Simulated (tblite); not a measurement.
Species: C8H12BF.
SMILES with atom numbers: `[CH2:1]=[C:2]([CH3:3])/[CH:4]=[C:5](/[BH:6][F:7])[C:8](=[CH2:9])[CH3:10]` (hydrogens: H11, H12 on C1; H13, H14, H15 on C3; H16 on C4; H17 on B6; H18, H19 on C9; H20, H21, H22 on C10)

Computed with GFN2-xTB (tblite), gas phase: L-BFGS steps from a force-field or distance-geometry start until the largest atomic force falls under 0.01 eV/Å.

Step 123: E = -794.1553 eV
```
atom  x, y, z in Å  |  force x, y, z in eV/Å
C1      3.0452    0.4435   -0.4079   -0.028   0.013   0.013
C2      1.7931    0.0689   -0.1253    0.005   0.018   0.022
C3      1.4769   -1.3743    0.1308   -0.016   0.019  -0.003
C4      0.7637    1.0914   -0.0157    0.012   0.005   0.018
C5     -0.5853    0.9816   -0.0107    0.007   0.005   0.048
B6     -1.4659    2.2491    0.1675    0.014  -0.033   0.004
F7     -0.8880    3.4172    0.3936    0.032   0.021  -0.023
C8     -1.3123   -0.3011   -0.1644    0.004   0.024  -0.023
C9     -1.5377   -0.8330   -1.3562   -0.020  -0.025  -0.031
C10    -1.8631   -0.8818    1.1069   -0.007   0.008  -0.003
H11     3.8415   -0.2761   -0.4992    0.000   0.021  -0.009
H12     3.3122    1.4741   -0.5709   -0.011   0.000  -0.012
H13     2.3512   -1.9928   -0.0559    0.018   0.013   0.028
H14     1.1726   -1.5046    1.1685   -0.014  -0.006  -0.006
H15     0.6617   -1.7155   -0.4993    0.011  -0.005  -0.030
H16     1.1612    2.0979    0.0690    0.011  -0.034  -0.025
H17    -2.6406    2.2522    0.1226    0.020  -0.005   0.008
H18    -2.1128   -1.7352   -1.4791    0.002  -0.027   0.016
H19    -1.1525   -0.3839   -2.2553   -0.002   0.015  -0.015
H20    -2.8656   -0.4915    1.2790   -0.006   0.005   0.024
H21    -1.9212   -1.9655    1.0443   -0.030  -0.007   0.000
H22    -1.2446   -0.6010    1.9566   -0.001  -0.027  -0.001
```

Step 124: E = -794.1559 eV
```
atom  x, y, z in Å  |  force x, y, z in eV/Å
C1      3.0466    0.4451   -0.4064   -0.027   0.014   0.012
C2      1.7944    0.0699   -0.1248    0.004   0.022   0.016
C3      1.4772   -1.3727    0.1313   -0.013   0.014   0.000
C4      0.7636    1.0910   -0.0181    0.027  -0.001   0.018
C5     -0.5848    0.9792   -0.0129    0.005   0.013   0.031
B6     -1.4639    2.2470    0.1692    0.008  -0.040   0.014
F7     -0.8828    3.4139    0.3925    0.029   0.029  -0.025
C8     -1.3112   -0.3033   -0.1670   -0.020   0.032  -0.005
C9     -1.5399   -0.8363   -1.3578   -0.024  -0.029  -0.015
C10    -1.8637   -0.8800    1.1055    0.002  -0.026  -0.013
H11     3.8442   -0.2738   -0.4956   -0.007   0.028  -0.008
H12     3.3118    1.4761   -0.5711   -0.009  -0.008  -0.009
H13     2.3523   -1.9909   -0.0522    0.013   0.008   0.036
H14     1.1658   -1.5030    1.1671    0.002  -0.004  -0.004
H15     0.6644   -1.7134   -0.5016    0.006  -0.011  -0.045
H16     1.1589    2.0980    0.0658    0.021  -0.022  -0.021
H17    -2.6389    2.2510    0.1349    0.020  -0.003   0.003
H18    -2.1191   -1.7366   -1.4790    0.015  -0.017   0.019
H19    -1.1534   -0.3897   -2.2571    0.000   0.019  -0.030
H20    -2.8642   -0.4863    1.2793   -0.017  -0.001   0.015
H21    -1.9229   -1.9640    1.0410   -0.045   0.008   0.015
H22    -1.2451   -0.6016    1.9559    0.012  -0.024  -0.004
```

Step 125: E = -794.1567 eV
```
atom  x, y, z in Å  |  force x, y, z in eV/Å
C1      3.0479    0.4466   -0.4040   -0.013   0.014   0.007
C2      1.7955    0.0711   -0.1243    0.001   0.015   0.011
C3      1.4776   -1.3710    0.1322   -0.007   0.002   0.003
C4      0.7639    1.0909   -0.0215    0.023  -0.006   0.015
C5     -0.5844    0.9774   -0.0146    0.007   0.015   0.005
B6     -1.4614    2.2455    0.1714   -0.003  -0.032   0.027
F7     -0.8770    3.4117    0.3900    0.023   0.031  -0.028
C8     -1.3113   -0.3040   -0.1693   -0.035   0.015  -0.010
C9     -1.5425   -0.8393   -1.3592   -0.012  -0.004   0.024
C10    -1.8648   -0.8788    1.1036    0.008  -0.048  -0.009
H11     3.8471   -0.2710   -0.4904   -0.014   0.027  -0.006
H12     3.3120    1.4775   -0.5711   -0.008  -0.003  -0.007
H13     2.3546   -1.9882   -0.0475    0.004   0.005   0.044
H14     1.1593   -1.5019    1.1656    0.015   0.000  -0.001
H15     0.6682   -1.7125   -0.5041    0.001  -0.014  -0.060
H16     1.1572    2.0984    0.0578    0.030  -0.007  -0.011
H17    -2.6367    2.2498    0.1502    0.021   0.000  -0.003
H18    -2.1238   -1.7387   -1.4775    0.020  -0.012   0.017
H19    -1.1563   -0.3941   -2.2591    0.000   0.016  -0.038
H20    -2.8636   -0.4822    1.2795   -0.026  -0.005   0.007
H21    -1.9256   -1.9627    1.0360   -0.058   0.008   0.026
H22    -1.2463   -0.6050    1.9554    0.023  -0.017  -0.012
```

Step 126: E = -794.1576 eV
```
atom  x, y, z in Å  |  force x, y, z in eV/Å
C1      3.0492    0.4484   -0.4014    0.003   0.015   0.004
C2      1.7969    0.0722   -0.1235   -0.005   0.000   0.005
C3      1.4792   -1.3696    0.1333   -0.003  -0.011   0.003
C4      0.7648    1.0908   -0.0250    0.015  -0.014   0.005
C5     -0.5832    0.9761   -0.0165    0.000   0.009  -0.021
B6     -1.4581    2.2438    0.1738   -0.012  -0.013   0.040
F7     -0.8713    3.4102    0.3851    0.020   0.033  -0.031
C8     -1.3118   -0.3041   -0.1725   -0.044   0.002   0.032
C9     -1.5472   -0.8411   -1.3609    0.001   0.005   0.029
C10    -1.8666   -0.8780    1.1009    0.010  -0.066  -0.006
H11     3.8509   -0.2667   -0.4839   -0.016   0.018  -0.007
H12     3.3119    1.4789   -0.5712   -0.007   0.010  -0.005
H13     2.3591   -1.9848   -0.0403   -0.009   0.004   0.050
H14     1.1525   -1.5008    1.1642    0.025   0.004   0.002
H15     0.6745   -1.7141   -0.5076    0.003  -0.008  -0.068
H16     1.1569    2.0988    0.0487    0.034   0.005   0.003
H17    -2.6334    2.2480    0.1680    0.016   0.001  -0.009
H18    -2.1293   -1.7407   -1.4744    0.020  -0.004   0.012
H19    -1.1634   -0.3976   -2.2626    0.003   0.011  -0.041
H20    -2.8636   -0.4784    1.2798   -0.023  -0.006  -0.005
H21    -1.9306   -1.9617    1.0307   -0.065   0.011   0.027
H22    -1.2477   -0.6101    1.9543    0.034  -0.006  -0.019
```

Task: Estimate the geometry and energy of step 127. (The exact step hangs on the optimiser's Hessian estimate; all steps are aligned on step 126, rigid shifts and turns removed.)

Result: E = -794.1588 eV, largest force 0.068 eV/Å
```
atom  x, y, z in Å  |  force x, y, z in eV/Å
C1      3.0512    0.4507   -0.3982    0.016   0.011  -0.001
C2      1.7987    0.0733   -0.1233   -0.010  -0.018   0.001
C3      1.4816   -1.3685    0.1342    0.003  -0.025   0.000
C4      0.7663    1.0911   -0.0296   -0.007  -0.020  -0.005
C5     -0.5818    0.9755   -0.0188   -0.006  -0.002  -0.040
B6     -1.4548    2.2427    0.1774   -0.019   0.011   0.049
F7     -0.8659    3.4103    0.3778    0.019   0.030  -0.033
C8     -1.3133   -0.3034   -0.1751   -0.039  -0.025   0.031
C9     -1.5524   -0.8431   -1.3622    0.028   0.036   0.049
C10    -1.8697   -0.8777    1.0976    0.003  -0.061   0.013
H11     3.8558   -0.2614   -0.4761   -0.019   0.005  -0.007
H12     3.3119    1.4807   -0.5714   -0.004   0.029  -0.002
H13     2.3652   -1.9816   -0.0307   -0.022   0.009   0.053
H14     1.1457   -1.4996    1.1622    0.028   0.009  -0.002
H15     0.6837   -1.7174   -0.5134    0.008   0.003  -0.064
H16     1.1582    2.0996    0.0376    0.029   0.006   0.015
H17    -2.6299    2.2468    0.1906    0.013  -0.001  -0.015
H18    -2.1337   -1.7440   -1.4699    0.013   0.002   0.005
H19    -1.1725   -0.4018   -2.2670    0.003   0.003  -0.028
H20    -2.8647   -0.4735    1.2803   -0.011  -0.004  -0.013
H21    -1.9406   -1.9604    1.0246   -0.066  -0.003   0.018
H22    -1.2493   -0.6187    1.9526    0.041   0.007  -0.025
```

The energy changes by -0.0012 eV. The first-order estimate −F·Δx gives -0.0016 eV and the mean of the old and new forces, exact on a quadratic surface, -0.0012 eV. The step makes an angle of 78° with the force vector and moves no atom by more than 0.023 Å.

The cost below is that of the whole relaxation. The run took 5.6 s wall, 4.9 s CPU on one thread, Intel Xeon at 2.50 GHz (x86_64) (shared host).
